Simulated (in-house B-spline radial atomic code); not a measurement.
Successive ionisation energies of radium; each step leads to the configuration of the next row (after the last: [Ar] 3d2). Dirac energy differences include first-order Breit, QED and recoil terms. NIST's values go from ground level to ground level; the uncertainty of those that are theory runs from under 0.1 % in few-electron ions to several per cent in heavy many-electron ones. Computed with an all-electron radial atomic-structure program (B-spline basis): Dirac-Hartree-Fock, average of the configuration, finite nuclei.

```
  ion      configuration  ionisation energy (eV)  tabulated value (eV)    tabulated kind  computed minus tabulated (eV)  highest orbital  largest mean radius (bohr)
Ra53+  [Ar] 3d10 4s2 4p5                  3306.5                  3224  tabulated theory                             82            4p3/2                     0.32923
Ra54+  [Ar] 3d10 4s2 4p4                  3378.2                  3298  tabulated theory                             80            4p3/2                     0.32774
Ra55+  [Ar] 3d10 4s2 4p3                  3450.3                  3368  tabulated theory                             82            4p3/2                     0.32627
Ra56+  [Ar] 3d10 4s2 4p2                  3523.0                  3682  tabulated theory                           -159            4p3/2                     0.32481
Ra57+  [Ar] 3d10 4s2 4p1                  3596.1                  3762  tabulated theory                           -166            4p3/2                     0.32336
Ra58+      [Ar] 3d10 4s2                  3959.3                  3959  tabulated theory                              0            4s1/2                     0.30524
Ra59+      [Ar] 3d10 4s1                  4038.7                  4040    semi-empirical                             -1            4s1/2                     0.30394
Ra60+          [Ar] 3d10                  6626.0                  6565  tabulated theory                             61            3d5/2                     0.16043
Ra61+           [Ar] 3d9                  6788.7                  6718  tabulated theory                             71            3d5/2                     0.15966
Ra62+           [Ar] 3d8                  6953.0                  6881  tabulated theory                             72            3d5/2                     0.15889
Ra63+           [Ar] 3d7                  7119.0                  7056  tabulated theory                             63            3d5/2                     0.15812
Ra64+           [Ar] 3d6                  7286.5                  7222  tabulated theory                             64            3d5/2                     0.15737
Ra65+           [Ar] 3d5                  7455.6                  7380  tabulated theory                             76            3d5/2                     0.15661
Ra66+           [Ar] 3d4                  7626.3                  7720  tabulated theory                            -94            3d5/2                     0.15586
Ra67+           [Ar] 3d3                  7798.6                  7890  tabulated theory                            -91            3d5/2                     0.15512
```

Task: Where is the largest jump?

Result: From Ra59+ to Ra60+, by a factor of 1.64 (4038.7 to 6626 eV); the highest orbital goes from 4s1/2 to 3d5/2.

Where a p, d or f electron is removed, the computed value is a mean over both j, so it misses the tabulated one by a part of the spin-orbit splitting; averaging over terms and missing correlation add to the gap, relatively most at low charge.

Run times: 16 timed runs behind this took 0.33 to 1.1 s of wall time each (median 0.56 s), on one thread (processor not recorded).
